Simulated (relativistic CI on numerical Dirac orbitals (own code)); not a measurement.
## Ts⁴⁹⁺: sensitivity of the levels to the model

Base calculation: Dirac-Coulomb-Breit CI, orbitals from a KLI potential per configuration, model QED, unscaled Slater integrals.

Configurations in the expansion (outside the closed core [Kr] 4d10): 4f¹⁴5s²5p⁶, 4f¹⁴5s²5p⁵5d, 4f¹⁴5s²5p⁵5f, 4f¹⁴5s5p⁶5d, 4f¹⁴5s²5p⁵5g, 4f¹⁴5s5p⁶5f, 4f¹⁴5s²5p⁵6s, 4f¹⁴5s5p⁶5g, 4f¹⁴5s²5p⁵6p, 4f¹⁴5s²5p⁵6d, 4f¹⁴5s5p⁶6s, 4f¹³5s²5p⁶5d, 4f¹⁴5s²5p⁵6f, 4f¹⁴5s²5p⁵7s, 4f¹⁴5s5p⁶6p, 4f¹⁴5p⁶5d², 4f¹⁴5p⁵5d³, 4f¹⁴5p⁵5d²5f, 4f¹⁴5p⁵5d²5g, 4f¹⁴5p⁵5d²6s, 4f¹⁴5p⁶5f², 4f¹⁴5p⁵5d5f², 4f¹⁴5p⁵5f³, 4f¹⁴5p⁵5f²5g, 4f¹⁴5p⁵5f²6s, 4f¹⁴5p⁶5g², 4f¹⁴5p⁵5d5g², 4f¹⁴5p⁵5f5g², 4f¹⁴5p⁵5g³, 4f¹⁴5p⁵5g²6s. Double excitations out of closed p, d and f shells are left out; levels of such configurations are missing from the list, as are those of other unlisted configurations, and high levels can miss mixing partners. These lack a partner that the ground configuration has and come out too high: 4f¹⁴5s²5p⁵6p, 4f¹⁴5s²5p⁵6d, 4f¹³5s²5p⁶5d, 4f¹⁴5s²5p⁵6f, 4f¹⁴5s²5p⁵7s.

Variants: (1) only the first 3 configurations; (2) one mean potential for all configurations. Shifts of the energy above 4f¹⁴5s²5p⁶ ¹S0, in eV, for the lowest level and the first level of each name with at least 55 % of one term (blank where a level changes its place among those of its configuration and J or its character, or is not in the variant):

```
            Level     Base    Δ(1)    Δ(2)
   4f¹⁴5s²5p⁶ ¹S0    0.000   0.000   0.000
4f¹⁴5s²5p⁵5d ³P°0  177.943  -0.285  -0.226
4f¹⁴5s²5p⁵5d ³P°1  183.791  -0.283  -0.227
4f¹⁴5s²5p⁵5d ³F°4  237.132  -0.038  -0.223
4f¹⁴5s²5p⁵5d ³D°3  244.608  -0.266  -0.224
4f¹⁴5s²5p⁵5d ¹P°1  262.818  -0.098  -0.223
 4f¹⁴5s²5p⁵5f ³D1  471.610  +0.721  -0.421
 4f¹⁴5s²5p⁵5f ³D2  477.095  +0.292  -0.421
 4f¹⁴5s²5p⁵5f ³G4  477.428  -0.160  -0.422
 4f¹⁴5s²5p⁵5f ³G5  490.365  -0.127  -0.420
 4f¹⁴5s²5p⁵5f ³F4  496.899  -0.243  -0.420
 4f¹⁴5s²5p⁵5f ¹D2  500.142  -0.027  -0.419
4f¹⁴5s²5p⁵5d ³F°2  538.258  +0.208  -0.208
4f¹⁴5s²5p⁵6s ³P°2  590.075          -0.627
```

At this charge energies of transitions that change n are usually good to better than 1 %, and those within a shell (Δn = 0) to a few per cent.

Ionisation energy from the two ground configurations alone: base 2195.23 eV.

LS names give the leading component of a level, which can be under half, so a name can repeat, a term be missing and a line seem to break the LS rules.

Run times: 3 timed runs behind this took 0.15 to 5.4 s of wall time each, on one thread of Intel Xeon 6975P-C (Granite Rapids). The hosts were shared with other jobs.
